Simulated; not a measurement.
Someone proposes this structure and relaxes it. [SeO2Cl]−, start shape: trigonal planar.

```xyz
4

Se     0.0670     0.1160     0.0000
O      1.7102     0.1160     0.0000
O     -0.7546     1.5391     0.0000
Cl    -1.0226    -1.7711     0.0000
```
Charge -1, spin multiplicity 1.

Problem. Where does a relaxation with PBE-D3(BJ)/def2-TZVPD, restricted take it?

Solution. After 8 energy evaluations the energy has fallen by 40.8 kcal/mol and it ends as a complex of O2Se + Cl (closest contact Se1···Cl4 3.0 Å, total charge -1). Against the intended bonding: No longer counted as bonds: Se1–Cl4 (2.18 → 3.00 Å). The end point (C2v): saddle of order 1 or more (230i, 27i cm⁻¹; values under 40i may be noise). The lowest imaginary mode moves mainly O2, O3, Se1. The symmetry of the start probably held the run here.
Displaced along the imaginary mode, the structure relaxes by a further 16.0 kcal/mol and now the intended bonds are there, in a shape that is pyramidal, angles summing to 317°. Newly counted as bonds: Se1–Cl4 (3.00 → 2.53 Å). The end point (Cs): minimum.

Final distances Se1–O2 1.654 Å, Se1–O3 1.654 Å, Se1–Cl4 2.529 Å; angles at Se1 103, 103, 111°.

At the first point: Which piece holds the charge is not read from the run. Bonds are judged by distance (1.2 times the sum of covalent radii, 1.32 for bridging hydrogen, 1.5 where pieces are held stiffly; atoms across a flat four-ring of two O, N, S or halogen bridges, and doubly bridged s-block atoms, are not joined).
